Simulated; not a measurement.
Geometry optimisation, RKS PBE0-D4/STO-3G.

Input file:

```yaml
crystal:
  periodic: [false, false, false]
  atoms:
    - { symbol: C, position_ang: [0.3848, 2.394, -0.6373] }
    - { symbol: Al, position_ang: [1.0178, 0.8111, 0.27] }
    - { symbol: "N", position_ang: [2.6418, 0.877, 1.2113] }
    - { symbol: Si, position_ang: [-0.1473, -1.1746, 0.1818] }
    - { symbol: C, position_ang: [-0.4172, -1.7144, -1.613] }
    - { symbol: C, position_ang: [-1.9036, -0.8764, 0.9373] }
    - { symbol: H, position_ang: [1.0968, 2.7699, -1.4095] }
    - { symbol: H, position_ang: [-0.416, 1.36837, 0.19742] }
    - { symbol: H, position_ang: [0.1905, 3.2654, 0.1366] }
    - { symbol: H, position_ang: [2.5498, 1.5624, 2.0262] }
    - { symbol: H, position_ang: [2.7941, -0.063, 1.685] }
    - { symbol: H, position_ang: [0.4988, -2.23, 0.9516] }
    - { symbol: H, position_ang: [0.5322, -1.8517, -2.059] }
    - { symbol: H, position_ang: [-1.0369, -2.6324, -1.6245] }
    - { symbol: H, position_ang: [-0.9462, -0.9238, -2.1539] }
    - { symbol: H, position_ang: [-2.4899, -1.7942, 0.9122] }
    - { symbol: H, position_ang: [-1.7734, -0.5506, 1.9955] }
    - { symbol: H, position_ang: [-2.4382, -0.0766, 0.388] }
basis:
  gaussian: { orbitals: STO-3G }
hamiltonian:
  xc: pbe0
  dispersion: d4
relax:
  f_tol: 0.02
  max_steps: 50
```

Launched with:

```bash
$ dft run input.yaml --threads 1 --pin off --max-ram 2048MiB --backend cpu --events-out ev --progress --plain --runs-dir out
```

Problem. Where does it end, and by what steps?

Solution. The run converged. The force dipped under the threshold on the way, but the program's further checks kept it going. Limits of this set-up: minimal basis. After 17 steps the energy has fallen by 7.176 eV; H8 moved furthest, 1.39 Å. Parted: Al2–H8. Joined: C1–H8.

```tsv
step	energy less start (eV)	largest force component (eV/Å)	accepted
0	0.0000	7.308	yes
1	-2.9630	4.424	yes
2	-4.8417	3.696	yes
3	-5.9955	2.052	yes
4	-6.5511	1.311	yes
5	-6.8592	0.724	yes
6	-6.9915	1.093	yes
7	-7.1073	0.364	yes
8	-7.0852	0.827	no
9	-7.1560	0.136	yes
10	-7.1720	0.081	yes
11	-7.1624	0.405	no
12	-7.1750	0.015	yes
13	-7.1757	0.040	yes
14	-7.1759	0.015	yes
15	-7.1761	0.014	yes
16	-7.1707	0.415	no
17	-7.1763	0.010	yes
```

```xyz
18
Properties=species:S:1:pos:R:3
C 0.438 2.458 -0.374
Al 0.932 0.803 0.442
N 2.363 0.814 1.406
Si -0.210 -1.172 0.235
C -0.392 -1.724 -1.554
C -1.943 -1.089 0.962
H 0.762 2.503 -1.420
H -0.645 2.613 -0.380
H 0.884 3.321 0.131
H 2.963 1.638 1.579
H 2.765 0.004 1.904
H 0.455 -2.263 0.921
H 0.582 -1.883 -2.029
H -0.947 -2.664 -1.626
H -0.929 -0.981 -2.152
H -2.473 -2.038 0.837
H -1.921 -0.867 2.034
H -2.546 -0.313 0.481
```

Run time: 65 s on 1 thread of Intel(R) Xeon(R) Platinum 8488C (Sapphire Rapids) (shared host), peak memory 0.23 GiB.
